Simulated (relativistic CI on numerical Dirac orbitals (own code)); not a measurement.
Method of calculation: Dirac-Coulomb-Breit CI, KLI orbitals optimised for each configuration, a model potential for QED, valence Slater integrals scaled by 0.85, P86 correlation energy added to each configuration (own radial code, finite nucleus).

Configurations in the expansion (outside the closed core [Rn] 5f14): 6d4.7s, 6d5, 6d3.7s2, 6d4.7p, 6d2.7s2.7p, 6d3.7s.7p, 6d4.7d, 6d3.7s.6f, 6d4.7f, 6d4.8s, 6d2.7s2.6f, 6d3.7s.8s, 6d4.6f, 6d4.8p, 6d3.7s.7d, 6d3.7s.8p, 6d2.7s2.7f, 6d3.7p.7d, 6d4.9s, 6d3.7s.9s, 6d4.8d, 6d3.7s.8d, 6d4.9p, 6d3.7s.7f, 6d2.7s.7p.7d, 6d3.7s.9p, 6d2.7s.7p2, 6d.7s2.7p2, 6d2.7p3, 6d.7s.7p3, 6d2.7p2.7d, 6d.7s.6f.7p2, 6d3.7p2, 6d2.6f.7p2. Double excitations out of closed p, d and f shells are left out; levels of such configurations are missing from the list, as are those of other unlisted configurations, and high levels can miss mixing partners.

Correlation outside the listed configurations is missing or only estimated: errors of thousands of cm⁻¹ between configurations and terms are usual at this charge. Rates and lifetimes follow the computed energies and can be off by large factors. The fine structure of a lone outer electron comes out too small, for d and f at times inverted, and misplaced configurations move strength between like terms.

Outline of the computed level scheme of Hs IV. Lowest level of each configuration: 6d4.7s 6D_1/2 at 0.0000 eV; 6d5 6S_5/2 at 0.3402 eV; 6d3.7s2 4F_3/2 at 2.7288 eV.

Rates of lines that live on the mixing of spin multiplicities can be off by large factors.

LS names give the leading component of a level, which can be under half, so a name can repeat, a term be missing and a line seem to break the LS rules.

Time and hardware: the calculation behind this took 22 s on one thread of Intel Xeon Platinum 8259CL (Skylake/Cascade Lake). The host was shared with other jobs, which can slow a run.
